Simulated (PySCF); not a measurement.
Start geometry of ZrCp2Cl2 (`[Cl][Zr+2]12345678([Cl])(<-[cH]9[cH]->1[cH]->2[cH-]->3[cH]->49)<-[cH]1[cH]->5[cH]->6[cH-]->7[cH]->81`) from GFN2-xTB (Å):
```
atom  x, y, z in Å
Zr1    0.755   -0.078    0.013
C2    -1.335    0.174    1.442
C3    -0.464    1.175    1.841
C4     0.820    0.535    2.421
C5     0.500   -0.882    2.309
C6    -0.753   -1.064    1.705
H7    -2.306    0.356    1.121
H8    -0.541    2.268    1.869
H9     1.547    1.030    2.985
H10    1.140   -1.637    2.790
H11   -1.260   -2.048    1.632
C12   -1.155   -0.616   -1.509
C13   -0.074   -1.133   -2.105
C14    0.798   -0.082   -2.443
C15    0.165    1.085   -2.162
C16   -1.067    0.837   -1.553
H17   -2.054   -1.147   -1.268
H18    0.171   -2.196   -2.249
H19    1.790   -0.203   -2.976
H20    0.442    2.133   -2.413
H21   -1.905    1.503   -1.382
Cl22   2.318    1.630   -0.014
Cl23   2.325   -1.651   -0.075
```

Task: What comes out of this run: PBE0-D3(BJ)/def2-SVP geometry optimisation, gas phase, def2 core potentials past Kr in PySCF?

Result: 
```
atom  x, y, z in Å
Zr1    0.681   -0.035   -0.001
C2    -1.337    0.230    1.470
C3    -0.412    1.216    1.878
C4     0.702    0.556    2.463
C5     0.472   -0.830    2.396
C6    -0.778   -1.041    1.759
H7    -2.308    0.412    1.014
H8    -0.530    2.294    1.771
H9     1.595    1.042    2.852
H10    1.157   -1.609    2.725
H11   -1.238   -2.008    1.557
C12   -1.205   -0.610   -1.534
C13   -0.057   -1.184   -2.121
C14    0.805   -0.133   -2.521
C15    0.174    1.093   -2.210
C16   -1.059    0.806   -1.583
H17   -2.060   -1.154   -1.135
H18    0.152   -2.248   -2.214
H19    1.791   -0.251   -2.966
H20    0.590    2.084   -2.378
H21   -1.782    1.541   -1.232
Cl22   2.313    1.742   -0.007
Cl23   2.193   -1.923   -0.004
```

The energy falls by 37.1 kcal/mol over 14 energy and gradient evaluations, the largest force component goes from 0.1169 to 1.8e-04 Eh/bohr, and the atoms move by 0.109 Å rms after alignment. The bond that changes most is Zr1–Cl23 (ends: zirconium bonded to 10 C and 2 Cl; chlorine bonded to Zr), which lengthens by 0.195 Å. Bonds longer at the end by more than 0.005 Å: 17 of 32; shorter: 13. Among the angles that change most is Zr1–C4–H9, from 131.1° to 117.3°. Among the dihedrals that turn most is H9–C4–C5–C6, from 165° to -177°. Rotational constants go from 724.3, 615.7, 551.2 to 692.6, 569.5, 549.1 MHz. The orientation of the end geometry is arbitrary; only internal coordinates are fixed.

The run used 257 basis functions and 97 SCF cycles in all. The run took 13 min wall, 27 min CPU on Intel Xeon Platinum 8259CL at 2.50 GHz, 2 threads, on a shared host, and the process peaked at 1.8 GiB of memory.

Stationary, but not proved a minimum.
